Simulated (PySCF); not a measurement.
# How methods differ on the ionisation energy of No⁶⁶⁺

No⁶⁶⁺ [Kr] → No⁶⁷⁺ [Ar] 3d10 4s2 4p5 [4p1/2^2 4p3/2^3, M_J = 3/2], as a difference of total energies. Calculation: PySCF 2.14, in an even-tempered Gaussian basis (15 s from 13 bohr⁻², ratio 2.8; 14 p from 17 bohr⁻², ratio 2.8; 9 d from 29 bohr⁻², ratio 2.8; 4 f from 72 bohr⁻², ratio 3); the two-component X2C-1e Hamiltonian. Correlated levels: [Ne] frozen; the 74 highest virtual spinors dropped. "Screened" scales the spin-orbit matrix elements by Boettger's factors to mimic the two-electron term; Breit and QED terms are absent.

```csv
method,ionisation energy (eV)
GHF (screened spin-orbit),4843.1
GMP2 (screened spin-orbit),4844.6
```

Breit and QED terms and the two-electron picture change are absent.

For comparison: 4850 ± 40 eV (theoretical estimate listed by NIST; NIST Atomic Spectra Database, ionization energies).
